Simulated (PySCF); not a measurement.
Input of an EPR job (settings, then geometry in Å):

```
{"job": {"kind": "epr", "basis": "pcH-1"}, "charge": 0, "multiplicity": 2}
S     -2.732535     1.193164    -0.298171
C     -1.220241     0.420845    -0.111320
C     -1.150234    -0.959794     0.174340
N     -0.015443    -1.589884     0.325799
C      1.134578    -0.954492     0.215803
C      1.172786     0.407990    -0.065180
Br     2.843664     1.294801    -0.218744
C     -0.005928     1.108235    -0.230928
H     -2.051541    -1.545200     0.277809
H      2.032610    -1.538170     0.353348
H     -0.002292     2.165178    -0.448721
```

Computed, not measured: UKS B3LYP, def2-TZVP with uncontracted s and p shells and three added tight s functions on Br, pcH-1 on C H N S, non-relativistic, mean-field spin-orbit, GIAO (PySCF). Isolated species at its GFN2-xTB geometry, gas phase. Scalar relativity, which matters for contact couplings of copper and heavier atoms, is left out. Couplings are sensitive to structure, and on GFN2-xTB geometries they can be far from those on DFT ones, by a factor of two or more for some ions and for spin on atoms past the first row. Principal g shifts over 0.08 occur, large for a second-order treatment of spin–orbit coupling, so g is rough.

Output of the driver script. The program numbers atoms from 0.

```
UKS, coarse grid
  cycle   1  E = -3219.38294889  |g| = 1.58e+00
  cycle   2  E = -3219.33894614  |g| = 6.76e-01
  cycle   3  E = -3219.29624567  |g| = 5.68e-01
  cycle   4  E = -3219.44261407  |g| = 1.75e-01
  cycle   5  E = -3219.45643903  |g| = 4.00e-02
  cycle   6  E = -3219.45705672  |g| = 2.40e-02
  cycle   7  E = -3219.45738693  |g| = 7.99e-03
  cycle   8  E = -3219.45743330  |g| = 3.44e-03
  cycle   9  E = -3219.45744354  |g| = 2.09e-03
  cycle  10  E = -3219.45744839  |g| = 6.13e-04
UKS, final grid
  cycle   1  E = -3219.45744074  |g| = 9.03e-04
  cycle   2  E = -3219.45743953  |g| = 1.76e-03
  cycle   3  E = -3219.45744128  |g| = 1.58e-04
  cycle   4  E = -3219.45744130  |g| = 1.05e-04
  cycle   5  E = -3219.45744132  |g| = 5.37e-05
  cycle   6  E = -3219.45744132  |g| = 2.08e-05
E = -3219.45744132 Eh   <S^2> = 0.7663 (exact 0.7500)
g shifts (ppm)      1          2          3
  rmc          -202       -202       -202
  gc             -8         45         43
  oz_so         336       9732     170617
  total         125       9575     170458
hyperfine (MHz)  atom isotope    a_iso     a_fc   dipolar eigenvalues
    0   33S      27.54      15.61    -70.96    -70.62    141.58
    1   13C     -23.67     -24.32     -8.74      3.36      5.37
    2   13C      14.83      15.37    -14.45    -14.15     28.61
    3   14N      -3.96      -3.95     -5.20      2.41      2.79
    4   13C      18.77      18.77    -16.45    -14.89     31.34
    5   13C     -16.97     -16.79    -11.21      5.20      6.00
    6  79Br      -1.90      -2.48    -12.14      3.03      9.11
    7   13C      11.77      12.14    -11.63    -11.25     22.88
    8    1H     -12.26     -12.19     -3.99     -2.19      6.18
    9    1H     -13.62     -13.61     -7.81     -0.59      8.41
   10    1H     -10.21     -10.17     -3.07     -2.07      5.15
```

|g| in the SCF lines is the orbital gradient. In the g block, columns 1 to 3 are the principal axes in rising order; rmc is the relativistic mass correction, gc the gauge correction and oz_so the orbital-Zeeman/spin–orbit term. a_fc is the Fermi-contact part of a_iso, the rest being spin–orbit.

(1) What does the output say about convergence, stability and spin contamination?

(2) What are the principal g values and g_iso?

(3) Which couplings shape the isotropic spectrum at natural abundance (0.05 mT or more)? Keep the log's numbering.

(4) How large is the spin–orbit part of a_iso for atom 0 (33S)?

## Answers

(1) The SCF converged after 16 cycles in all, 10 of them on the coarse grid; no stability test was run. The unrestricted determinant has ⟨S²⟩ = 0.7663 (exact 0.7500), 2.2 % above the value of a pure doublet state.

(2) Adding the total shifts to 2.002319 gives 2.00244, 2.01189, 2.17278; their mean shift is 60053 ppm, so g_iso = 2.06237.

(3) atom 9 (1H, I = 1/2): -13.6 MHz = 0.47 mT in magnitude, a 1:1 doublet; atom 8 (1H, I = 1/2): -12.3 MHz = 0.42 mT in magnitude, a 1:1 doublet; atom 10 (1H, I = 1/2): -10.2 MHz = 0.35 mT in magnitude, a 1:1 doublet; atom 3 (14N, I = 1): -4.0 MHz = 0.14 mT in magnitude, a 1:1:1 triplet; atom 6 (79Br, I = 3/2): -1.9 MHz = 0.07 mT in magnitude, a 1:1:1:1 quartet. Together 96 lines to first order. Main isotope only: 79Br (natural samples also hold 49 % 81Br, magnetic too, which adds its own pattern).

(4) a_iso − a_fc = 27.54 − (15.61) = +11.93 MHz.

The species is `c1([S])cncc(c1)Br` [radical]. The run used 301 basis functions and 12 iterations of the response equations. 

On one thread, Arm Neoverse V1 (aarch64), shared host with 32 logical CPUs at a one-minute load of 33, this took 3.9 min of wall time (grids of density and orbitals included) and 1.4 GiB of memory at its peak.
Labels such as C1 count atoms from 1, the log's own numbers from 0.
